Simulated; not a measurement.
Computed with an electronic-structure code on PBE0-D4/def2-TZVP structures; ΔE is electronic, products minus reactants. CBS: MP2 limit from def2 TZ/QZ plus the TZ coupled-cluster correction, frozen cores. DFT in def2-TZVPP. For Ge, Se outer-core shells are correlated without core-valence functions, which leaves a few kJ/mol of doubt a bond. Scalar relativity is left out up to krypton. Each species was taken in one conformer, which may not be the lowest.

Reaction (redistribution): `[CH3][GeH2][Se]C` + `O=CB(O)O` → `C[Se]B(O)O` + `[CH3][GeH2][CH]=O`

```tsv
level	ΔE (eV)
PBE0	0.35
HF/def2-TZVPP	0.45
CCSD/def2-TZVPP	0.36
MP2/CBS(def2)	0.36
```

Problem. What does CCSD(T)/CBS give? (Best estimate.)

Solution. The program gave: +0.36 eV. The listed levels differ from it by -0.01, 0.09, 0.00, 0.00 eV.

Largest T1 diagnostic among the species: 0.015.

In def2-TZVPP, CCSD(T) changes the Hartree–Fock value by −0.11 eV (the triples alone add −0.02 eV) and MP2 changes it by −0.11 eV. From PBE to PBE0 (25 % exact exchange), in def2-TZVPP and without D4, ΔE moves by +0.04 eV.

CCSD(T)/CBS has its own doubt, a few kJ/mol and more with outer-core shells, so smaller differences from it don't rank the levels.

Wall-clock times of runs on species here (8 to 12 atoms): PBE0-D4/def2-TZVPP single point (4 runs), 1.8 to 8.5 s each on 2 to 4 threads; PBE0-D4/def2-TZVP vibrational analysis (2 runs), 63 s to 7.1 min each on 2 threads. They ran on various AMD EPYC, Arm Neoverse and Intel Xeon processors (where recorded). Some hosts were shared with other jobs. The program was a development build.
